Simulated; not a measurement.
Starting geometry of a relaxation: [BFH]+ (intended: bonds B1–F2, B1–H3), every atom displaced at random, sigma 0.40 A.

```xyz
3

B     -0.1262     0.2018    -0.1897
F      0.8574     0.0844    -0.3742
H     -0.7311    -0.2862     0.5639
```
Charge +1, spin multiplicity 1.

Q: Describe the outcome of relaxing it with frozen-core MP2/def2-TZVP, restricted as run.

A: After 9 energy evaluations the energy has fallen by 89.0 kcal/mol and the intended bonds are there. The end point (C∞v): minimum.

Final geometry:
```xyz
3

B     -0.0121    -0.0027     0.0070
F      1.0234     0.2281    -0.5922
H     -1.0111    -0.2254     0.5852
```

Bonds are judged by distance (1.2 times the sum of covalent radii, 1.32 for bridging hydrogen, 1.5 where pieces are held stiffly; atoms across a flat four-ring of two O, N, S or halogen bridges, and doubly bridged s-block atoms, are not joined).
